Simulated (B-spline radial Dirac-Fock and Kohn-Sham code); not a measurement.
**Form factor and incoherent scattering function of Db⁶⁴⁺**

System: Db⁶⁴⁺ in the configuration 1s2 2s2 2p6 3s2 3p6 3d10 4s2 4p6 4d5 (predicted ground configuration).

Level of theory: Dirac-Fock densities; a radial B-spline solver. f₀ is the Fourier transform of the spherical electron density, S the Waller-Hartree incoherent function, and s = sin θ/λ. The electron scattering factor follows from the Mott-Bethe formula f_e = 0.023934 Å⁻¹·(Z − f₀)/s².

```
s (Å⁻¹)      f₀       S  f_e (Å)
      0  41.000   0.000        –
   0.08  40.940   0.053  239.563
    0.1  40.907   0.083  153.401
   0.12  40.866   0.119  106.596
   0.15  40.791   0.186   68.302
   0.18  40.699   0.267   47.499
   0.22  40.552   0.396   31.870
   0.27  40.328   0.592   21.233
   0.34  39.943   0.927   13.469
   0.42  39.406   1.389    8.900
   0.51  38.686   1.998    6.102
   0.63  37.557   2.930    4.067
   0.77  36.037   4.146    2.784
   0.95  33.850   5.825    1.887
   1.17  30.992   7.918    1.294
   1.44  27.489  10.394    0.895
   1.77  23.603  13.172    0.622
   2.17  19.813  16.165    0.433
   2.67  16.454  19.352    0.297
   3.29  13.632  22.478    0.202
   4.04  11.014  25.357    0.138
   4.97   8.382  28.171    0.094
   6.12   6.266  30.914    0.063
```

f₀ starts at the number of electrons, 41, and has fallen to half at s ≈ 2.10 Å⁻¹. The sum of ⟨r²⟩ over the electrons is 1.268 bohr². For an ion f_e diverges as s goes to zero, because of the net charge.

Values without a named source are computed, but for edge energies of neutral atoms, which are taken from tables.
